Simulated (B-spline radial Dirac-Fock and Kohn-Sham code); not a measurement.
## Db: photoemission with 12000 eV photons

System: the free dubnium atom, [Rn] 5f14 6d3 7s2 (predicted ground configuration).

Input of the calculation (task.json; shells as n, l, electrons):

```json
{"items": [{
  "Z": 105,
  "q": 0,
  "cfg": [[1, 0, 2], [2, 0, 2], [2, 1, 6], [3, 0, 2], [3, 1, 6], [3, 2, 10], [4, 0, 2], [4, 1, 6], [4, 2, 10], [4, 3, 14], [5, 0, 2], [5, 1, 6], [5, 2, 10], [5, 3, 14], [6, 0, 2], [6, 1, 6], [6, 2, 3], [7, 0, 2]],
  "A": 268,
  "rrms": 5.9599,
  "do": ["binding", "quiet", "photo", "scan"],
  "hv": [21.22, 40.81, 60, 80, 100, 150, 200, 300, 400, 600, 800, 1000, 1253.6, 1486.9, 2000, 2984.4, 4000, 5414.7, 6000, 8047.8, 9251.7, 12000, 15000, 17479.3, 22162.9, 30000, 40000, 59318.2, 80000, 100000, 150000, 200000]
}]}
```

Launch: `python xray_run.py task.json out`

Level of theory: Dirac-Hartree-Slater photoionisation with all multipoles and Dirac-Fock thresholds; an atomic code on a B-spline grid. The asymmetry parameter β is from the dipole term alone. Kinetic energies are from the vacuum level. Open shells are spread statistically over j, without multiplet splitting.

The last column is dσ/dΩ = σ/(4π) · [1 + β P₂(cos θ)] at θ = 90° from the polarisation vector of linearly polarised light.

```
subshell  electrons  binding (eV)  kinetic (eV)  σ (kb)     β  dσ/dΩ (kb/sr)
      3s          2        8461.8        3538.2    4.19  1.53         0.0777
   3p1/2          2        7993.1        4006.9    6.47  1.47          0.136
   3p3/2          4        6199.5        5800.5    14.1  1.55          0.250
   3d3/2          4        5486.1        6513.9    12.3  1.30          0.341
   3d5/2          6        5159.2        6840.8       ?     ?              ?
      4s          2        2361.3        9638.7    1.44  1.62         0.0218
   4p1/2          2        2140.1        9859.9    1.99  1.67         0.0258
   4p3/2          4        1638.9       10361.1    3.83  1.72         0.0424
   4d3/2          4        1295.6       10704.4    2.81  1.44         0.0626
   4d5/2          6        1209.4       10790.6    3.45  1.28         0.0994
   4f5/2          6         756.4       11243.6   0.645  0.90         0.0282
   4f7/2          8         732.4       11267.6   0.756  0.84         0.0348
      5s          2         579.1       11420.9   0.435  1.64        0.00629
   5p1/2          2         483.6       11516.4   0.560  1.70        0.00664
   5p3/2          4         350.7       11649.3    1.02  1.75         0.0100
   5d3/2          4         210.3       11789.7   0.640  1.46         0.0137
   5d5/2          6         190.6       11809.4   0.775  1.28         0.0223
   5f5/2          6         29.64       11970.4   0.105  0.89        0.00462
   5f7/2          8         26.39       11973.6   0.120  0.83        0.00557
      6s          2         93.43       11906.6  0.0938  1.64        0.00135
   6p1/2          2         60.86       11939.1   0.104  1.71        0.00122
   6p3/2          4         37.31       11962.7   0.161  1.76        0.00155
   6d3/2        1.2          5.90       11994.1  0.0140  1.47       0.000299
   6d5/2        1.8          5.11       11994.9  0.0151  1.27       0.000437
      7s          2          7.58       11992.4  0.0102  1.64       0.000146
```

Task: What are σ and β for 3d5/2?

Result: σ = 15.1 kb, the largest of all subshells and 21 % of the total, and β = 1.26, which gives dσ/dΩ = 0.444 kb/sr.
